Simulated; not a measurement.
Results at the PBE0-D4/def2-TZVP geometry: zero-point energy (PBE0-D4/def2-TZVP) 196.0 kJ/mol; ideal-gas entropy at 298 K and 1 bar (rigid rotor, harmonic PBE0-D4/def2-TZVP) 333 J/(mol·K); size of the dipole moment (PBE/def2-TZVPP) 0.63 D.

Which molecule gave them?
A. `C[N][GeH3]`•
B. `[CH2][GeH2][CH3]`•
C. `C[SiH2]`•
D. `[CH2][Si](N)(F)F`•

B. The others give `[CH2][Si](N)(F)F`•: 146.9, 347, 2.45; `C[SiH2]`•: 134.5, 268, 0.96; `C[N][GeH3]`•: 165.4, 328, 1.39.

Wall times of runs on species here: PBE0-D4/def2-TZVP vibrational analysis (4 runs), 69 s to 1.7 min each. They ran on 2 to 4 threads of Arm Neoverse V1 (where recorded). Some shared hosts; development build.
